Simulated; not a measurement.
Results of a calculation; reference values are marked as such.
All-electron atom: Cs II in [Xe] (the NIST ground configuration). Level of theory: Dirac Kohn-Sham, RPBE, spin-unpolarised, spherical densities, point nucleus (a radial shooting solver on a logarithmic mesh with Libxc functionals).

Radial electron density D(r) = 4 pi r^2 rho(r):

r (bohr),D(r) (e/bohr)
0.00185,6.394
0.002137,8.065
0.002467,10.12
0.00285,12.63
0.003265,15.48
0.00377,19.06
0.004354,23.27
0.004989,27.84
0.005761,33.30
0.006654,39.31
0.007623,45.36
0.008804,51.92
0.01017,58.30
0.01174,64.07
0.01345,68.51
0.01554,71.69
0.01794,72.99
0.02056,72.41
0.02374,70.21
0.02742,67.16
0.03141,64.61
0.03628,63.64
0.0419,65.60
0.04838,70.94
0.05543,78.33
0.06402,86.54
0.07393,92.25
0.08471,92.96
0.09783,88.02
0.113,79.18
0.1294,71.12
0.1495,67.19
0.1726,69.75
0.1994,75.93
0.2284,79.42
0.2638,75.13
0.3047,61.87
0.349,45.72
0.4031,32.15
0.4655,26.87
0.5334,28.29
0.616,31.17
0.7114,30.51
0.8215,25.29
0.9412,18.49
1.087,12.34
1.255,8.684
1.438,7.121
1.661,6.252
1.918,5.262
2.198,4.007
2.538,2.588
2.931,1.415
3.385,0.6559
3.878,0.2740
4.479,0.09078
5.173,0.02364
5.926,0.005168
6.844,0.0007704

D(r) has 4 maxima, at r = 0.0184, 0.0807, 0.230, 0.651 bohr, and minima at 0.0357, 0.152, 0.477 bohr, inside which lie 2.03, 11.22, 28.97 electrons.

Run time: the run behind this took 0.18 s (wall time) on one thread (processor not recorded).
